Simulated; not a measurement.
Consider the isomerisation: `CC[Si](O)(F)F` → `COC(F)(F)[SiH3]`.

Gas-phase electronic energies from the program, PBE0-D4/def2-TZVP geometries. CBS: MP2 limit from def2 TZ/QZ plus the TZ coupled-cluster correction, frozen cores. DFT in def2-TZVPP. B3LYP here is the variant with VWN-RPA as its local correlation; programs differ in this. Each species was taken in one conformer, which may not be the lowest.

`CC[Si](O)(F)F`:

Z-matrix (Å, degrees):
```
C
C 1 1.529
H 1 1.092 2 111.2
H 1 1.092 2 111.4 3 -120.0
H 1 1.092 2 111.1 3 120.1
Si 2 1.838 1 113.9 3 60.1
H 2 1.095 1 110.6 3 -61.3
H 2 1.095 1 110.7 3 -178.5
F 6 1.590 2 111.2 1 177.6
O 6 1.622 2 109.8 1 -60.3
F 6 1.591 2 111.3 1 61.3
H 10 0.958 6 119.8 2 176.6
```

`COC(F)(F)[SiH3]`:

Z-matrix (Å, degrees):
```
C
O 1 1.429
H 1 1.091 2 110.8
H 1 1.087 2 105.6 3 -118.8
H 1 1.091 2 110.8 3 122.4
C 2 1.348 1 116.4 3 -61.4
F 6 1.373 2 110.7 1 57.4
F 6 1.373 2 110.7 1 -57.5
Si 6 1.926 2 110.2 1 180.0
H 9 1.481 6 108.1 2 60.1
H 9 1.482 6 107.5 2 179.9
H 9 1.481 6 108.1 2 -60.2
```

```tsv
level	ΔE (kJ/mol)	difference from CCSD(T)/CBS
revPBE-D4	592.8	-58.6
PBE0-D4	617.0	-34.4
B3LYP-D4	621.9	-29.5
r2SCAN0-D4	640.7	-10.7
B2PLYP	637.4	-14.0
PBE-QIDH	644.9	-6.5
PBE	592.6	-58.8
revPBE	590.9	-60.5
B3LYP	619.1	-32.3
CAM-B3LYP	623.3	-28.1
MP2/def2-SVP	585.9	-65.5
CCSD(T)/def2-SVP	551.7	-99.7
HF/def2-TZVPP	639.3	-12.1
HF/def2-QZVPP	644.6	-6.8
HF/CBS(def2)	645.4	-6.0
MP2/CBS(def2)	681.3	29.9
CCSD(T)/CBS	651.4	0
```

Largest T1 diagnostic among the species: 0.012.

From PBE to PBE0 (25 % exact exchange), in def2-TZVPP and without D4, ΔE moves by +22.9 kJ/mol. Leaving LDA and LC-ωPBE aside and taking each functional with its dispersion term where it has one, the values spread over 52.1 kJ/mol, from revPBE-D4 to PBE-QIDH. LDA lies −3.0 kJ/mol from PBE without D4. At CCSD(T), def2-SVP lies −99.7 kJ/mol from the extrapolated value and def2-TZVPP −13.6 kJ/mol.

CCSD(T)/CBS has its own doubt, a few kJ/mol and more with outer-core shells, so smaller differences from it don't rank the levels.

Wall times of runs on species here (12 atoms): revPBE-D4/def2-TZVPP single point (2 runs), 1.7 to 2.2 s each; LC-wPBE/def2-TZVPP single point (2 runs), 2.3 to 2.9 s each; B3LYP-D4/def2-TZVPP single point (2 runs), 4 to 5.5 s each; CCSD(T)/def2-SVP single point (2 runs), 7 to 9.5 s each; PBE0-D4/def2-TZVP relaxation (2 runs), 21 to 30 s each; CCSD(T)/def2-TZVPP single point (2 runs), 3.3 to 6 min each. They ran on 4 threads of Arm Neoverse V2 or Intel Xeon Platinum 8488C. The hosts were shared, and the program was a development build.
